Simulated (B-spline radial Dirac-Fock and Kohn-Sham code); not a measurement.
**Kohn-Sham estimates against Dirac-Fock for the levels of At⁵²⁺**

System: At⁵²⁺ in the configuration [Ar] 3d10 4s2 4p3.

The density-functional columns are spherical, spin-unpolarised Dirac-Kohn-Sham results without Breit or QED terms: −ε is minus the orbital energy of the initial state and ΔSCF the difference of two total energies. The reference in the last column comes from multi-electron Dirac-Fock with separately optimised hole states, Breit and Lamb-shift corrections added in first order. All numbers are from an atomic code on a B-spline grid, in eV; a selection of levels is shown. The Kohn-Sham columns are given as differences from the reference. For the 1s level of heavy atoms much of the gap between ΔSCF and the reference is the Breit and QED part, -560.0 eV here; for other levels the error of the functional can be larger.

```
     level  LDA −ε − DF  LDA ΔSCF − DF  Dirac-Fock
    K (1s)       -166.8         +551.0     98632.2
   L1 (2s)       -209.6          -44.6     20362.5
L3 (2p3/2)       -173.3           -0.9     17082.0
   M1 (3s)       -124.9          -56.1      7052.4
M3 (3p3/2)        -98.9          -32.3      6132.3
M4 (3d3/2)        -72.2           +4.4      5652.6
M5 (3d5/2)        -74.6           -0.1      5524.7
   N1 (4s)        -30.3           +5.2      3377.4
 N2,3 (4p)        -26.6           +7.9      3111.2
```

Values without a named source are computed, but for edge energies of neutral atoms, which are taken from tables.
